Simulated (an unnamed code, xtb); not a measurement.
**Ligand exchange: C4H9Cl + KNH2 → C4H11N + KCl**

Species: C4H9Cl `CCCCCl`, singlet; KNH2 `[NH2][K]`, singlet; C4H11N (butylamine) `CCCCN`, singlet; KCl, singlet. The partners trade Cl for NH2: C–Cl and K–NH2 bonds give way to C–NH2 and K–Cl.

Shapes, held fixed at every level: PBE0-D4/def2-TZVP. Flexible molecules stand in one conformer, not always the lowest. Programs: unnamed code, xtb 6.7.1. Electronic energies: no zero-point or thermal term.

Task: Estimate ΔE of this reaction.

Result: The highest level, CCSD(T)/def2-TZVPP, gives ΔE = -218.4 kJ/mol; the levels span -313.9 to -215.7. GFN1-xTB strays far from the other rows. The column of differences is taken from that level and isn't an error. No measured value is set beside it here. Correlated rows may include outer-core shells of K, which these sets cover unevenly.

```csv
level,kind,ΔE (kJ/mol),less CCSD(T)/def2-TZVPP
GFN1-xTB,semi-empirical,-313.9,-95.5
HF/def2-TZVPP,Hartree–Fock,-254.2,-35.8
r2SCAN-D4/def2-TZVPP,meta-GGA,-219.9,-1.5
wB97M-V/def2-TZVPP,range-separated hybrid,-220.5,-2.1
wB97X-V/def2-TZVPP,range-separated hybrid,-224.8,-6.4
MP2/def2-TZVPP,perturbation theory,-215.7,+2.7
CCSD/def2-TZVPP,coupled cluster or CI,-224.4,-6.0
CCSD(T)/def2-TZVPP,coupled cluster or CI,-218.4,0.0
```

The unnamed code was a development build.
